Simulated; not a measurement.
Question: The actinium ion Ac3+, [Rn]. Calculated with a radial shooting solver on a logarithmic mesh with Libxc functionals: non-relativistic Kohn-Sham, exchange-only PBE, spin-polarised, spherical densities, point nucleus. Every spin shell is full or empty, so the densities are truly spherical. Functionals are evaluated on that one density, not self-consistently. Rank these exchange functionals by their error against the exact value of the orbitals, and give that value: LDA, PBE, PBEsol, OPTX, AM05, B86b, G96, APBE, TPSS, r2SCAN.

Answer: Exact: -407.884 hartree. From best to worst, with 100 (|E| - |E exact|)/|E exact| (equal figures are ties): B86b -0.05, APBE +0.18, r2SCAN -0.24, PBE -0.38, G96 +0.43, TPSS -0.50, PBEsol -1.77, OPTX +1.96, AM05 -3.50, LDA -3.68.

Cost: the run behind this took 0.25 s (wall time) on one thread (processor not recorded).
